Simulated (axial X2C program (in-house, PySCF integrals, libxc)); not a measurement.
## Levels of AgAt⁻ by electron attachment to AgAt (EOM-EA-CCSD)

Calculated with an axial X2C code built on PySCF integrals: two-component X2C with atomic mean-field Coulomb and Gaunt terms, Gaussian nuclei, basis At dyall-acv3z, Ag dyall-acv3z with contracted cores.

R = 2.673 Å (near the PBE0 minimum at charge 0 of the determinant lowest at the starting distance; the state shown can have its own minimum elsewhere).

Levels of AgAt⁻ obtained by attaching an electron to AgAt:

```json
{"Ω": "1/2", "binding energy (eV)": "1.188", "above lowest (cm⁻¹)": "0", "attached spinor": "55% Ag sσ, 26% Ag pσ, 8% At pσ", "one-particle weight": "0.97"}
{"Ω": "1/2", "binding energy (eV)": "-0.243", "above lowest (cm⁻¹)": "11538", "attached spinor": "70% Ag pσ, 17% Ag sσ, 9% Ag pπ", "one-particle weight": "1.00"}
{"Ω": "1/2", "binding energy (eV)": "-0.279", "above lowest (cm⁻¹)": "11825", "attached spinor": "86% Ag pπ, 9% Ag pσ", "one-particle weight": "1.00"}
{"Ω": "3/2", "binding energy (eV)": "-0.289", "above lowest (cm⁻¹)": "11910", "attached spinor": "96% Ag pπ", "one-particle weight": "1.00"}
{"Ω": "1/2", "binding energy (eV)": "-0.577", "above lowest (cm⁻¹)": "14233", "attached spinor": "74% Ag sσ, 20% Ag pσ", "one-particle weight": "0.99"}
{"Ω": "1/2", "binding energy (eV)": "-1.049", "above lowest (cm⁻¹)": "18043", "attached spinor": "79% Ag pπ, 11% Ag dπ", "one-particle weight": "0.98"}
{"Ω": "3/2", "binding energy (eV)": "-1.114", "above lowest (cm⁻¹)": "18567", "attached spinor": "78% Ag pπ, 14% Ag dπ", "one-particle weight": "0.98"}
```

Q: What is the splitting of the first π pair in the table, and is it regular or inverted?

A: E(3/2) − E(1/2) = 11910 − 11825 = 85 cm⁻¹ at EOM-EA-CCSD: regular, Ω = 1/2 lower. Splittings at this level can be off by ten to twenty per cent.

Negative binding energies belong to unbound states, resonances or levels that the basis set holds; within some tenths of an eV of zero the sign is not settled.

This point took 25 s on 1 thread of Arm Neoverse V1 (shared host).

Reference electrons by ω block (each with its −ω partner): 1/2: 38, 3/2: 20, 5/2: 7, 7/2: 1. 18 electrons of AgAt correlated (inner shells frozen), 84 natural virtual spinors (a truncated set); levels can be off by some tenths of an eV. Roots sought by Ω: (1/2: 5, 3/2: 4, 5/2: 2, 7/2: 1); the list ends where they run out and leaves out roots under 60 % one-particle weight. The solver can skip a root, and states that need a further excitation, which the method places far too high, are missing though they may lie low or lowest. T1 of the reference 0.023 (Lee–Taylor). Number of frozen shells: At 5 s, 4 p, 3 d, 1 f; Ag 4 s, 3 p, 1 d.
